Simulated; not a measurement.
Results of a calculation; reference values are marked as such.
Correlation energies from several functionals, in hartree. Species: Zn [Ar] 3d10 4s2; Au [Xe] 4f14 5d10 6s1; In42+ [He] 2s2 2p3. Code: a radial shooting solver on a logarithmic mesh with Libxc functionals. Model: non-relativistic Kohn-Sham, exchange-only PBE, spin-polarised, spherical densities, point nucleus. Every spin shell is full or empty, so the densities are truly spherical. Functionals are evaluated on that one density, not self-consistently.

PW92: Zn -2.6508; Au -8.2013; In42+ -0.83686
VWN5: Zn -2.6631; Au -8.2349; In42+ -0.83939
Wigner: Zn -1.5837; Au -4.2576; In42+ -0.30010
PBE: Zn -1.3988; Au -4.8294; In42+ -0.22777
PBEsol: Zn -1.6055; Au -5.4060; In42+ -0.28301
revTPSS: Zn -1.4275; Au -4.8678; In42+ -0.23791
SCAN: Zn -1.4236; Au -4.8719; In42+ -0.23866
Tao-Mo: Zn -1.3340; Au -4.7206; In42+ -0.20184

Time and hardware: 3 timed runs behind this needed 0.12 to 0.42 s of wall time each, on one thread (processor not recorded).
